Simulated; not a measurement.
Er2+, configuration [Xe] 4f12.

All-electron calculation, Dirac Kohn-Sham, PBE, spin-unpolarised, spherical densities, finite nucleus; open shells fill j = l - 1/2 first; Fermi nuclear charge, rms radius 5.2516 fm. Program: a radial shooting solver on a logarithmic mesh with Libxc functionals.

Energy parts (hartree):
total: -13097.7334
kinetic: 14453.3614
electron-nucleus: -32371.2253
Hartree: 5099.1011
exchange-correlation: -278.9706

Orbitals (lengths in bohr, moments of r in powers of bohr; r(90%) holds 90 % of the orbital's charge):
| orbital | occ. | eigenvalue (hartree) | r(90%) | <1/r> | <r> | <r^4> |
|---|---|---|---|---|---|---|
| 1s1/2 | 2 | -2106.037 | 0.0369 | 77.54 | 0.02037 | 8.648e-07 |
| 2s1/2 | 2 | -354.0477 | 0.134 | 18.65 | 0.08590 | 0.0001338 |
| 2p1/2 | 2 | -337.2854 | 0.118 | 18.63 | 0.07147 | 0.00008189 |
| 2p3/2 | 4 | -303.5914 | 0.128 | 16.15 | 0.07875 | 0.0001118 |
| 3s1/2 | 2 | -79.72535 | 0.330 | 6.826 | 0.2249 | 0.005077 |
| 3p1/2 | 2 | -72.36113 | 0.323 | 6.742 | 0.2146 | 0.004556 |
| 3p3/2 | 4 | -65.28426 | 0.342 | 6.110 | 0.2283 | 0.005744 |
| 3d3/2 | 4 | -52.67664 | 0.314 | 5.995 | 0.2012 | 0.004039 |
| 3d5/2 | 6 | -51.12995 | 0.319 | 5.841 | 0.2055 | 0.004338 |
| 4s1/2 | 2 | -16.14288 | 0.731 | 2.854 | 0.5081 | 0.1240 |
| 4p1/2 | 2 | -13.19861 | 0.753 | 2.745 | 0.5172 | 0.1393 |
| 4p3/2 | 4 | -11.60712 | 0.799 | 2.527 | 0.5487 | 0.1763 |
| 4d3/2 | 4 | -6.75930 | 0.869 | 2.305 | 0.5775 | 0.2460 |
| 4d5/2 | 6 | -6.47019 | 0.886 | 2.251 | 0.5887 | 0.2658 |
| 5s1/2 | 2 | -2.43181 | 1.81 | 1.064 | 1.253 | 4.691 |
| 5p1/2 | 2 | -1.63835 | 2.08 | 0.9329 | 1.412 | 8.084 |
| 5p3/2 | 4 | -1.44034 | 2.24 | 0.8564 | 1.520 | 10.90 |
| 4f5/2 | 6 | -0.66013 | 1.42 | 1.662 | 0.8111 | 2.640 |
| 4f7/2 | 6 | -0.62027 | 1.46 | 1.633 | 0.8304 | 3.034 |
| 6s1/2 | 0 | -0.54657 | 4.74 | 0.3824 | 3.306 | 217.1 |
| 5d3/2 | 0 | -0.50280 | 3.77 | 0.5327 | 2.411 | 84.52 |
| 5d5/2 | 0 | -0.48984 | 3.86 | 0.5183 | 2.471 | 92.60 |

The highest occupied level is 4f7/2 at -16.878 eV. The electron density at the nucleus is 8.727e+05 e/bohr^3. For comparison, the ionisation energy in NIST's Atomic Spectra Database is 22.70 eV (semi-empirical). In exact Kohn-Sham theory the highest level is minus the ionisation energy, but local and semilocal functionals leave it too shallow, through self-interaction and a potential that decays too fast; potentials with the right tail come closer. Summed over all electrons, <r^2> = 37.19 bohr^2, which gives a Langevin (diamagnetic) susceptibility term of -29.5 x 10^-6 cm^3/mol. The density falls to 0.001 e/bohr^3 at r = 3.35 bohr.

Beside tabulated values, note that spin-unpolarised runs miss the spin-polarisation part of the exchange energy of open shells.

The run behind this took 0.16 s on one thread (processor not recorded).
